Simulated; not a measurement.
Reactions of H₄O₂SiSn, SMILES `[OH][Sn][O][SiH3]`.

Isolated molecules relaxed with PBE0-D4/def2-TZVP; ΔE leaves out vibrations. CCSD(T)/CBS is the MP2 limit (def2-TZVPP, def2-QZVPP) plus CCSD(T) − MP2 in def2-TZVPP, frozen cores. This one scheme is used for every species. Functionals use def2-TZVPP. def2 core potentials past Kr. For Ga, In, Sn, Te outer-core shells are correlated without core-valence functions, which leaves a few kJ/mol of doubt a bond. Scalar relativity is left out up to krypton. Each species was taken in one conformer, which may not be the lowest.

```
                                                                                                     reaction  MP2/CBS(def2) (eV)  PBE-D4 (eV)  CCSD/CBS(def2) (eV)  CCSD(T)/CBS(def2) (eV)
                                                  `[OH][Sn][O][SiH3]` + H₂Te → `[SiH3][TeH]` + `[OH][Sn][OH]`                0.43         0.33                 0.50                    0.48
                   `[OH][Sn][O][SiH3]` + `O[Si](F)(Cl)O[SiH3]` → `F[Si](Cl)(O[SiH3])O[SiH3]` + `[OH][Sn][OH]`                0.00         0.00                -0.02                   -0.01
                                       `[OH][Sn][O][SiH3]` + `OC(O)(O)O` → `OC(O)(O)O[SiH3]` + `[OH][Sn][OH]`                0.26         0.25                 0.27                    0.26
                                                 `[OH][Sn][O][SiH3]` + `NCSP` → `[NH2][Sn][O][SiH3]` + `OCSP`                0.61         0.56                 0.55                    0.56
`[OH][Sn][O][SiH3]` + `CC1=CC(C)=[O+][Sn-]([Cl])[O]1` → `CC1=CC(C)=[O+][Sn-]([OH])[O]1` + `[SiH3][O][Sn][Cl]`                0.19         0.16                 0.17                    0.17
                                     `[OH][Sn][O][SiH3]` + `CS[SiH](N)F` → `C[S][Sn][O][SiH3]` + `N[SiH](O)F`               -0.75        -0.69                -0.76                   -0.75
                  `[OH][Sn][O][SiH3]` + `[CH3][Ga]([CH3])[OH]` → `[CH3][Ga]([CH3])[O][SiH3]` + `[OH][Sn][OH]`                0.02         0.01                 0.01                    0.01
                                             `[OH][Sn][O][SiH3]` + `CC(N)S` → `CC(S)N[SiH3]` + `[OH][Sn][OH]`                0.52         0.43                 0.56                    0.54
                      `[OH][Sn][O][SiH3]` + `[OH][In]([SH])[Cl]` → `[SiH3][O][In]([SH])[Cl]` + `[OH][Sn][OH]`                0.05         0.10                 0.04                    0.05
                                             `[OH][Sn][O][SiH3]` + `OC(F)Cl` → `[SiH3][O][Sn][Cl]` + `OC(O)F`               -0.83        -0.80                -0.91                   -0.86
```

Largest T1 diagnostic: 0.018, for `[OH][Sn][OH]`.

Wall times of runs on species here (3 to 17 atoms): PBE-D4/def2-TZVPP single point (25 runs), 0.3 to 15 s each on 2 to 5 threads, plus one NVIDIA H100 GPU for 6 of the runs; CCSD(T)/def2-QZVPP single point (3 runs), 3 to 14 s each on 2 threads, plus one NVIDIA H100 GPU for 2 of the runs; CCSD(T)/def2-TZVPP single point (25 runs), 0.75 s to 9 min each on 2 to 5 threads, plus one NVIDIA H100 GPU for 9 of the runs; PBE0-D4/def2-TZVP vibrational analysis (15 runs), 1.5 s to 4.5 min each on 2 to 4 threads, plus one NVIDIA H100 GPU for one of the runs. They ran on various AMD EPYC, Arm Neoverse and Intel Xeon processors (where recorded). Some hosts and some GPUs were shared with other jobs. The program was a development build.
